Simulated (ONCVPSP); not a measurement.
# Plane-wave convergence, ONCV potential for phosphorus (P)

P (Z = 15), optimised norm-conserving Vanderbilt (ONCV), made with ONCVPSP 4.0.1 (PBE, scalar-relativistic). Core [Ne], reference 3s2 3p3. Waves: 3s: rc 1.30 bohr, ncon 4, nbas 7, qcut 4.3 1/bohr, local; 3p: rc 1.55 bohr, ncon 5, nbas 9, qcut 5.6 1/bohr, 2 projectors, debl 2.2 Ha. Local part: the s channel. Core correction: Teter function, fcfact 2.75, rcfact 1.1.

Problem. For each optimised wave give the share of its norm inside rc, the residual kinetic energy above qcut (Ha) and the cutoffs (Ha) for errors of 10, 1, 0.1 and 0.01 mHa per electron.

Solution.

```csv
wave,norm inside rc,residual KE,10 mHa,1 mHa,0.1 mHa,0.01 mHa
3s,0.202,1.7e-03,6.6,12.0,63.4,79.1
3p,0.213,1.1e-04,3.0,4.4,18.9,99.7
p projector 2,0.112,6.3e-03,5.7,99.8,135.4,148.9
```

The occupied waves need 12 Ha and 63 Ha for 1 and 0.1 mHa. The cutoffs count occupied waves only; projector 2 of the p channel, the hardest unoccupied one, needs 100 Ha at the loose tolerance.

The ONCVPSP run behind this took 2.4 s of wall time on one thread (processor not recorded).
